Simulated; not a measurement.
Consider the cleavage of the Si–Si bond: `C[SiH](O)[SiH2]O` + `C[Si](O)(O)O` → `C[SiH](O)O[Si](C)(O)O` + `O[SiH3]`.

Computed with an electronic-structure code on PBE0-D4/def2-TZVP structures; ΔE is electronic, products minus reactants. CBS: MP2 limit from def2 TZ/QZ plus the TZ coupled-cluster correction, frozen cores. DFT in def2-TZVPP. B3LYP here is the variant with VWN-RPA as its local correlation; programs differ in this. Each species was taken in one conformer, which may not be the lowest.

| level | ΔE (kcal/mol) | difference from CCSD(T)/CBS |
| --- | --- | --- |
| PBE-D4 | -28.4 | 6.8 |
| r2SCAN-D4 | -33.7 | 1.5 |
| PBE0-D4 | -30.9 | 4.3 |
| B3LYP-D4 | -34.8 | 0.4 |
| ωB97X-V | -34.1 | 1.1 |
| ωB97M-V | -35.5 | -0.3 |
| B2PLYP | -35.5 | -0.3 |
| PBE | -27.8 | 7.4 |
| r2SCAN | -33.3 | 1.9 |
| PBE0 | -30.3 | 4.9 |
| B3LYP | -34.1 | 1.1 |
| HF/def2-TZVPP | -41.1 | -5.9 |
| MP2/def2-TZVPP | -36.8 | -1.6 |
| SCS-MP2/def2-TZVPP | -37.5 | -2.3 |
| CCSD/def2-TZVPP | -36.2 | -1.0 |
| CCSD(T)/def2-TZVPP | -35.5 | -0.3 |
| HF/def2-QZVPP | -41.8 | -6.6 |
| MP2/def2-QZVPP | -36.9 | -1.7 |
| SCS-MP2/def2-QZVPP | -37.6 | -2.4 |
| HF/CBS(def2) | -41.9 | -6.7 |
| MP2/CBS(def2) | -36.5 | -1.3 |
| CCSD/CBS(def2) | -35.9 | -0.7 |
| CCSD(T)/CBS | -35.2 | 0 |

Largest T1 diagnostic among the species: 0.012.

The D4 term adds −0.8 kcal/mol with B3LYP and −0.6 kcal/mol with PBE0; it sums over pairs of atoms, weighted by their polarisabilities, and B3LYP, whose exchange is more repulsive, gets the larger term. From PBE to PBE0 (25 % exact exchange), in def2-TZVPP and without D4, ΔE moves by −2.5 kcal/mol.

CCSD(T)/CBS has its own doubt, a few kJ/mol and more with outer-core shells, so smaller differences from it don't rank the levels.

Wall-clock times of runs on species here (6 to 18 atoms): PBE-D4/def2-TZVPP single point (4 runs), 1.1 to 3.3 s each on 2 to 4 threads, plus one NVIDIA H100 GPU for one of the runs; PBE0-D4/def2-TZVP vibrational analysis (2 runs), 22 to 68 s each on 2 to 4 threads. The processor was Arm Neoverse V2 (where recorded). Some hosts and some GPUs were shared with other jobs. The program was a development build.
